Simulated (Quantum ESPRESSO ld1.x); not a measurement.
All-electron atom: Ni13+ in [Ne] 3s2 3p3 (the NIST ground configuration). Calculated with ld1.x of Quantum ESPRESSO 7.5: scalar-relativistic Kohn-Sham, LDA (Slater exchange, Perdew-Zunger correlation), spin-polarised, spherical densities, point nucleus; open shells are filled with parallel spins first.

Unscreened Slater integrals over Kohn-Sham orbitals (hartree). They are taken over the spin-up orbitals.

| integral | value |
|---|---|
| F0(3p,3p) | 1.4125 |
| F2(3p,3p) | 0.71646 |
| F0(3p,3s) | 1.4048 |
| G1(3p,3s) | 0.92650 |
| F0(3p,2p) | 1.8825 |
| F2(3p,2p) | 0.44159 |
| G0(3p,2p) | 0.17841 |
| G2(3p,2p) | 0.19118 |
| F0(3p,2s) | 1.8340 |
| G1(3p,2s) | 0.13910 |
| F0(3s,3s) | 1.3996 |
| F0(3s,2p) | 1.8406 |
| G1(3s,2p) | 0.17836 |
| F0(3s,2s) | 1.8059 |
| G0(3s,2s) | 0.14185 |
| F0(2p,2p) | 4.2702 |
| F2(2p,2p) | 2.0163 |
| F0(2p,2s) | 3.9293 |
| G1(2p,2s) | 2.2601 |
| F0(2s,2s) | 3.7100 |

Derived for the open shells (J is the average intra-shell exchange parameter used in DFT+U). 3p: J = F2/5 = 0.1433 hartree.

Timing: the run behind this took 1.6 s (wall time) on one thread (processor not recorded).
